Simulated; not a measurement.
`CBOCC` + `O/C=C\F` → `CB/C(F)=C\O` + `CCO`  (formal exchange of groups at a B–O bond)

Calculated with an electronic-structure code (gas phase, PBE0-D4/def2-TZVP geometries, no zero-point term in ΔE). CCSD(T)/CBS is the MP2 limit (def2-TZVPP, def2-QZVPP) plus CCSD(T) − MP2 in def2-TZVPP, frozen cores. Double bonds are as drawn, so ΔE can hold a change between cis and trans. DFT in def2-TZVPP. B3LYP here is the variant with VWN-RPA as its local correlation; programs differ in this. One conformer a species, not always the lowest.

CCSD(T)/CBS gives +128.0 kJ/mol.

Problem. Another level gave +128.7 kJ/mol. Which?
A. B3LYP-D4/def2-TZVPP
B. HF/def2-TZVPP
C. MP2/def2-TZVPP
D. PBE/def2-TZVPP

Solution. C. MP2/def2-TZVPP 128.7, B3LYP-D4 123.6, HF/def2-TZVPP 133.5, PBE 115.5 kJ/mol.

Largest T1 diagnostic among the species: 0.013.

From PBE to PBE0 (25 % exact exchange), in def2-TZVPP and without D4, ΔE moves by +3.5 kJ/mol. In def2-TZVPP, CCSD(T) changes the Hartree–Fock value by −4.5 kJ/mol (the triples alone add −1.3 kJ/mol) and MP2 changes it by −4.8 kJ/mol.

CCSD(T)/CBS has its own doubt, a few kJ/mol and more with outer-core shells, so smaller differences from it don't rank the levels.

Wall times of runs on species here (7 to 14 atoms): PBE0-D4/def2-TZVPP single point (4 runs), 1.9 to 4.7 s each; CCSD(T)/def2-TZVPP single point (4 runs), 30 s to 6.3 min each. They ran on 2 to 4 threads of Arm Neoverse V1 or Arm Neoverse V2 (where recorded). Some hosts were shared, so the times are rough. The program was a development build.
